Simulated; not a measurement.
The numbers below are computed, except where a source is named.
The protactinium ion Pa+, configuration [Rn] 6d2 7s2 (not the ground configuration).

Code: a radial shooting solver on a logarithmic mesh with Libxc functionals. Model: scalar-relativistic Kohn-Sham, r2SCAN, spin-polarised, spherical densities, finite nucleus; open shells are filled with parallel spins first (spin-orbit coupling, left out, can overturn this in heavy ions); meta-GGA in the generalised Kohn-Sham scheme; Fermi nuclear charge, rms radius 5.6995 fm.

Energy parts (eV):
part                       energy
total                  -739970.63
kinetic                 865381.73
electron-nucleus      -1867306.67
Hartree                 274532.65
exchange-correlation    -12578.35

Orbitals (lengths in bohr, moments of r in powers of bohr; <r^-3> diverges for s and p1/2; r(max) is where P^2 peaks):
orbital  occ.  eigenvalue (eV)  <r^-3>      <r>    r(max)
1s down     1        -113034.1       -  0.01388  0.008288
1s up       1        -113034.1       -  0.01388  0.008288
2s up       1        -21097.19       -  0.05826   0.04911
2s down     1        -21097.13       -  0.05826   0.04911
2p up       3        -17602.58   45360  0.05413   0.04184
2p down     3        -17602.53   45360  0.05413   0.04184
3s up       1        -5334.360       -   0.1502    0.1388
3s down     1        -5334.350       -   0.1502    0.1388
3p up       3        -4357.805   10980   0.1542    0.1413
3p down     3        -4357.791   10980   0.1542    0.1413
3d up       5        -3491.834    1228   0.1403    0.1156
3d down     5        -3491.796    1228   0.1403    0.1156
4s up       1        -1370.895       -   0.3258    0.3096
4s down     1        -1370.858       -   0.3258    0.3096
4p up       3        -1050.509    2867   0.3502    0.3301
4p down     3        -1050.480    2867   0.3502    0.3301
4d up       5        -720.7197   292.0   0.3640    0.3335
4d down     5        -720.6801   292.0   0.3640    0.3335
4f up       7        -370.0084   64.65   0.3623    0.2914
4f down     7        -369.9602   64.66   0.3623    0.2914
5s up       1        -316.4502       -   0.6830    0.6471
5s down     1        -316.2871       -   0.6831    0.6471
5p up       3        -218.0561   663.5   0.7663    0.7171
5p down     3        -217.9130   663.0   0.7666    0.7172
5d up       5        -111.5219   55.55   0.8994    0.8118
5d down     5        -111.4129   55.49   0.8995    0.8120
6s up       1         -60.1038       -    1.489     1.373
6s down     1         -59.7392       -    1.476     1.368
6p up       3         -35.2915   116.0    1.798     1.618
6p down     3         -34.2816   121.7    1.773     1.604
6d up       2         -11.3768   5.901    2.628     2.205
7s up       1         -11.2581       -    3.486     3.173
7s down     1         -10.3256       -    3.668     3.292
6d down     0          -9.8011   5.858    2.696     2.185

The highest occupied level is 7s down at -10.326 eV. The electron density at the nucleus is 6.296e+06 e/bohr^3 (large components only). Summed over all electrons, <r^2> = 90.11 bohr^2, which gives a Langevin (diamagnetic) susceptibility term of -71.4 x 10^-6 cm^3/mol. The density falls to 0.001 e/bohr^3 at r = 5.04 bohr. The spin density at the nucleus is 11.90 e/bohr^3 (1s 0.26, 2s -1.45, 3s 0.17, 4s 1.97, 5s -0.32, 6s -31.28, 7s 42.55). Spin moment in Bohr magnetons: 2.

Timing: the calculation behind this took 0.32 s (wall time) on one thread (processor not recorded).
